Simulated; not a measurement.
Results of a calculation; reference values are marked as such.
Ti4+, 18 electrons, occupied as [Ar].

Code: a radial shooting solver on a logarithmic mesh with Libxc functionals. Model: Dirac Kohn-Sham, PBE, spin-unpolarised, spherical densities, finite nucleus; Fermi nuclear charge, rms radius 3.5921 fm.

Energy parts (eV):
total: -23135.705
kinetic: 23365.036
electron-nucleus: -54067.945
Hartree: 8669.142
exchange-correlation: -1101.938

Orbitals (lengths in bohr, moments of r in powers of bohr):
| orbital | occ. | eigenvalue (eV) | <1/r> | <r^4> | <r> | <r^2> |
|---|---|---|---|---|---|---|
| 1s1/2 | 2 | -4922.138 | 21.80 | 0.0001093 | 0.06959 | 0.006514 |
| 2s1/2 | 2 | -592.4463 | 4.560 | 0.02740 | 0.3247 | 0.1247 |
| 2p1/2 | 2 | -503.5036 | 4.491 | 0.02165 | 0.2880 | 0.1024 |
| 2p3/2 | 4 | -497.7370 | 4.434 | 0.02234 | 0.2907 | 0.1042 |
| 3s1/2 | 2 | -113.9188 | 1.445 | 1.863 | 0.9747 | 1.089 |
| 3p1/2 | 2 | -89.8937 | 1.339 | 2.455 | 1.022 | 1.218 |
| 3p3/2 | 4 | -89.1597 | 1.327 | 2.516 | 1.029 | 1.233 |
| 3d3/2 | 0 | -52.3095 | 1.092 | 4.997 | 1.147 | 1.596 |
| 3d5/2 | 0 | -52.2341 | 1.089 | 5.025 | 1.149 | 1.601 |
| 4s1/2 | 0 | -37.2468 | 0.5686 | 57.95 | 2.381 | 6.362 |

The highest occupied level is 3p3/2 at -89.160 eV. The density falls to 0.001 e/bohr^3 at r = 2.52 bohr. Summed over all electrons, <r^2> = 10.43 bohr^2, which gives a Langevin (diamagnetic) susceptibility term of -8.26 x 10^-6 cm^3/mol. For comparison, the ionisation energy in NIST's Atomic Spectra Database is 99.30 eV (measured). In exact Kohn-Sham theory the highest level is minus the ionisation energy, but local and semilocal functionals leave it too shallow, through self-interaction and a potential that decays too fast; potentials with the right tail come closer.

Time and hardware: the run behind this took 0.09 s (wall time) on one thread (processor not recorded).
